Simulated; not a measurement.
Results of a calculation; reference values are marked as such.
Species: Po. Configuration: [Hg] 6p4 (the NIST ground configuration).

Code: a radial shooting solver on a logarithmic mesh with Libxc functionals. Model: Dirac Kohn-Sham, PBE, spin-unpolarised, spherical densities, point nucleus; open shells are shared between the two j in proportion to 2j + 1.

Energy parts (eV):
| part | energy |
|---|---|
| total | -605392.11 |
| kinetic | 711605.07 |
| electron-nucleus | -1537949.11 |
| Hartree | 232029.99 |
| exchange-correlation | -11078.06 |

Orbitals (lengths in bohr, moments of r in powers of bohr; <r^-3> diverges for s and p1/2):
| orbital | occ. | eigenvalue (eV) | <r> | <r^2> | <r^-3> | small-component weight |
|---|---|---|---|---|---|---|
| 1s1/2 | 2 | -93114.32 | 0.01553 | 0.0003352 | - | 1.03e-01 |
| 2s1/2 | 2 | -16789.20 | 0.06464 | 0.005014 | - | 2.40e-02 |
| 2p1/2 | 2 | -16135.22 | 0.05291 | 0.003516 | - | 2.40e-02 |
| 2p3/2 | 4 | -13678.19 | 0.06208 | 0.004695 | 25470 | 2.10e-02 |
| 3s1/2 | 2 | -4073.949 | 0.1681 | 0.03246 | - | 8.09e-03 |
| 3p1/2 | 2 | -3778.784 | 0.1587 | 0.02944 | - | 8.04e-03 |
| 3p3/2 | 4 | -3226.731 | 0.1754 | 0.03573 | 6076 | 7.15e-03 |
| 3d3/2 | 4 | -2746.046 | 0.1521 | 0.02715 | 1070 | 7.04e-03 |
| 3d5/2 | 6 | -2629.515 | 0.1571 | 0.02885 | 863.6 | 6.80e-03 |
| 4s1/2 | 2 | -947.2976 | 0.3698 | 0.1545 | - | 2.82e-03 |
| 4p1/2 | 2 | -818.4662 | 0.3704 | 0.1562 | - | 2.72e-03 |
| 4p3/2 | 4 | -681.5131 | 0.4052 | 0.1866 | 1516 | 2.38e-03 |
| 4d3/2 | 4 | -472.7449 | 0.4079 | 0.1921 | 244.0 | 2.17e-03 |
| 4d5/2 | 6 | -447.1999 | 0.4189 | 0.2024 | 192.2 | 2.09e-03 |
| 4f5/2 | 6 | -175.7132 | 0.4261 | 0.2162 | 43.52 | 1.73e-03 |
| 4f7/2 | 8 | -169.7364 | 0.4321 | 0.2223 | 41.14 | 1.70e-03 |
| 5s1/2 | 2 | -171.2171 | 0.8100 | 0.7348 | - | 7.89e-04 |
| 5p1/2 | 2 | -125.9158 | 0.8595 | 0.8319 | - | 7.01e-04 |
| 5p3/2 | 4 | -98.7857 | 0.9471 | 1.010 | 296.5 | 5.91e-04 |
| 5d3/2 | 4 | -35.0889 | 1.153 | 1.532 | 33.67 | 4.02e-04 |
| 5d5/2 | 6 | -31.6500 | 1.193 | 1.643 | 25.88 | 3.77e-04 |
| 6s1/2 | 2 | -16.8039 | 2.059 | 4.793 | - | 1.32e-04 |
| 6p1/2 | 1.33333 | -7.4057 | 2.543 | 7.444 | - | 8.42e-05 |
| 6p3/2 | 2.66667 | -4.9863 | 2.955 | 10.11 | 24.44 | 6.11e-05 |

The highest occupied level is 6p3/2 at -4.986 eV. The density falls to 0.001 e/bohr^3 at r = 4.74 bohr.

Timing: the run behind this needed 0.17 s of wall time on one thread (processor not recorded).
